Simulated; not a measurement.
Born–Oppenheimer molecular dynamics of CH$_{5}$Cl$_{2}$In (9 atoms, charge 0, multiplicity 1). It starts at the highest image of a converged band. Of that band: Neighbouring images differ by up to 1.8 eV, so the band resolves the path poorly. A vibrational analysis at the climbing image gives one clearly imaginary mode, 1673i cm⁻¹: a first-order saddle point.

Computed with RKS PBE-D4/def2-SVP.

| Quantity | Value |
| --- | --- |
| ensemble | NVE (velocity Verlet) |
| time step | 0.5 fs |
| steps asked | 200 |
| starting velocities drawn for | 300 K |
| seed | 11202 |

Frames 1 fs apart, positions in Å.

Velocities at 40 fs (Å/ps):

```
In 1.89 -4.91 -3.70
C 0.10 19.18 23.25
H 23.26 -30.58 27.92
H 4.24 35.79 -7.90
H 14.83 -8.14 19.59
Cl -1.47 5.47 1.31
Cl -5.92 6.81 -1.73
H 14.62 -36.42 46.09
H -13.99 -61.62 73.51
```

```xyz
9
Properties=species:S:1:pos:R:3 time_fs=40 energy_less_start_eV=-1.668 T=2139
In -0.092 -0.499 -0.035
C 0.053 0.146 2.921
H -0.454 0.285 1.994
H -0.731 0.654 3.524
H 1.008 0.589 3.022
Cl 1.846 0.465 -1.025
Cl -2.225 0.060 -0.903
H 0.157 -2.144 0.034
H 0.055 -0.951 3.231
9
Properties=species:S:1:pos:R:3 time_fs=41 energy_less_start_eV=-1.556 T=2019
In -0.090 -0.503 -0.039
C 0.053 0.164 2.945
H -0.432 0.255 2.012
H -0.725 0.690 3.518
H 1.030 0.585 3.041
Cl 1.844 0.470 -1.024
Cl -2.231 0.067 -0.904
H 0.172 -2.184 0.083
H 0.041 -1.006 3.302
9
Properties=species:S:1:pos:R:3 time_fs=42 energy_less_start_eV=-1.473 T=1929
In -0.089 -0.508 -0.043
C 0.052 0.179 2.971
H -0.416 0.227 2.010
H -0.717 0.728 3.519
H 1.061 0.586 3.059
Cl 1.843 0.476 -1.023
Cl -2.237 0.074 -0.906
H 0.187 -2.227 0.136
H 0.028 -1.036 3.364
9
Properties=species:S:1:pos:R:3 time_fs=43 energy_less_start_eV=-1.462 T=1916
In -0.087 -0.513 -0.047
C 0.050 0.192 2.999
H -0.402 0.199 1.992
H -0.709 0.769 3.528
H 1.095 0.590 3.075
Cl 1.841 0.482 -1.021
Cl -2.243 0.081 -0.908
H 0.200 -2.269 0.193
H 0.016 -1.034 3.415
9
Properties=species:S:1:pos:R:3 time_fs=44 energy_less_start_eV=-1.510 T=1969
In -0.085 -0.519 -0.051
C 0.049 0.202 3.029
H -0.386 0.172 1.970
H -0.702 0.814 3.543
H 1.122 0.592 3.089
Cl 1.839 0.487 -1.020
Cl -2.249 0.088 -0.909
H 0.212 -2.304 0.253
H 0.005 -1.000 3.455
9
Properties=species:S:1:pos:R:3 time_fs=45 energy_less_start_eV=-1.617 T=2086
In -0.083 -0.524 -0.055
C 0.048 0.209 3.058
H -0.366 0.146 1.954
H -0.694 0.860 3.563
H 1.139 0.592 3.100
Cl 1.838 0.493 -1.018
Cl -2.255 0.095 -0.910
H 0.222 -2.330 0.314
H -0.005 -0.934 3.485
9
Properties=species:S:1:pos:R:3 time_fs=46 energy_less_start_eV=-1.730 T=2208
In -0.081 -0.529 -0.059
C 0.048 0.214 3.088
H -0.339 0.122 1.953
H -0.683 0.905 3.584
H 1.141 0.588 3.111
Cl 1.836 0.499 -1.017
Cl -2.260 0.102 -0.912
H 0.229 -2.345 0.375
H -0.014 -0.844 3.506
9
Properties=species:S:1:pos:R:3 time_fs=47 energy_less_start_eV=-1.701 T=2174
In -0.079 -0.535 -0.063
C 0.048 0.219 3.116
H -0.307 0.102 1.971
H -0.668 0.948 3.603
H 1.129 0.581 3.119
Cl 1.835 0.505 -1.015
Cl -2.265 0.110 -0.913
H 0.233 -2.347 0.435
H -0.023 -0.745 3.525
9
Properties=species:S:1:pos:R:3 time_fs=48 energy_less_start_eV=-1.513 T=1974
In -0.077 -0.540 -0.067
C 0.047 0.226 3.143
H -0.270 0.086 2.008
H -0.647 0.987 3.619
H 1.107 0.572 3.128
Cl 1.833 0.511 -1.013
Cl -2.271 0.117 -0.914
H 0.234 -2.337 0.494
H -0.034 -0.665 3.552
9
Properties=species:S:1:pos:R:3 time_fs=49 energy_less_start_eV=-1.541 T=2006
In -0.075 -0.546 -0.072
C 0.047 0.237 3.167
H -0.232 0.075 2.062
H -0.621 1.019 3.630
H 1.082 0.563 3.138
Cl 1.831 0.517 -1.012
Cl -2.276 0.124 -0.915
H 0.233 -2.312 0.550
H -0.049 -0.632 3.602
9
Properties=species:S:1:pos:R:3 time_fs=50 energy_less_start_eV=-1.809 T=2293
In -0.073 -0.552 -0.076
C 0.047 0.252 3.188
H -0.194 0.067 2.126
H -0.590 1.047 3.636
H 1.063 0.556 3.149
Cl 1.829 0.523 -1.010
Cl -2.280 0.131 -0.916
H 0.228 -2.276 0.604
H -0.069 -0.649 3.678
9
Properties=species:S:1:pos:R:3 time_fs=51 energy_less_start_eV=-1.872 T=2364
In -0.071 -0.558 -0.080
C 0.045 0.269 3.208
H -0.162 0.061 2.188
H -0.559 1.073 3.639
H 1.059 0.554 3.163
Cl 1.827 0.529 -1.008
Cl -2.285 0.138 -0.917
H 0.220 -2.227 0.654
H -0.092 -0.690 3.768
```

Of the whole run (100 fs, mean temperature of the second half 2066 K): The conserved energy stayed within 0.94 meV per atom of its start (net change -0.3 meV per atom), so the integration is sound. The kinetic energy rose, since the run started high on the potential surface and went downhill. It ends in pieces (CH4 + Cl2HIn), so much of that is their flight and rotation, not heat. A run of 0.1 ps of so small a system gives no equilibrium averages. The orbitals stay closed-shell, which can raise the energy where a bond breaks towards radicals; this wasn't checked here.

The run took 6.1 min on 2 threads of Arm Neoverse V1, with other jobs on the host, peak memory 0.14 GiB.
